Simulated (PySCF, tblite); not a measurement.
Isomers of C4H2F4NO (doublet state), one GFN2-xTB conformer each. Single-point energies are computed at B3LYP/pcH-1 (PySCF, gas phase, no added dispersion term), electronic only. GFN2-xTB treats the open shell by occupation alone, and not every SCF solution was tested for stability.

Question: Rank them by B3LYP/pcH-1 energy, lowest first (kJ/mol).
A. `[N:1]#[C:2][C@@H:3]([F:4])[CH:5][O:6][C:7]([F:8])([F:9])[F:10]` (doublet state) with C2–C3–C5–O6 103°, C3–C5–O6–C7 -165°
B. `[N:1]#[C:2][C:3]([F:4])[CH2:5][O:6][C:7]([F:8])([F:9])[F:10]` (doublet state) with C2–C3–C5–O6 32°, C3–C5–O6–C7 79°

Answer: B (0.0), A (41.1).

GFN2-xTB itself gives, in the same order: 0.0, 48.9. Both levels put the same isomer lowest.

Question: What happens when harmonic zero-point energies from GFN2-xTB frequencies are added?

Answer: 
| SMILES | ZPE (kJ/mol) | electronic (kJ/mol) | with ZPE (kJ/mol) |
| --- | --- | --- | --- |
| N#C[C](F)COC(F)(F)F | 157.4 | 0.0 | 0.0 |
| N#C[C@@H](F)[CH]OC(F)(F)F | 153.8 | 41.1 | 37.5 |

The zero-point energies span 3.6 kJ/mol. The order is unchanged.

Question: As an exercise, what shares would exp(−E/RT) give at 2000 K from these electronic energies alone (no entropy, no degeneracies)?

Answer: RT = 16.629 kJ/mol: N#C[C](F)COC(F)(F)F 92.2 %, N#C[C@@H](F)[CH]OC(F)(F)F 7.8 %.

Wall-clock times with 12 atoms in the input: PySCF (2 runs), 66 to 77 s each. They ran on one thread of Arm Neoverse V1 or Arm Neoverse V2. Each time covers all that its run computed. The hosts were shared with other jobs.
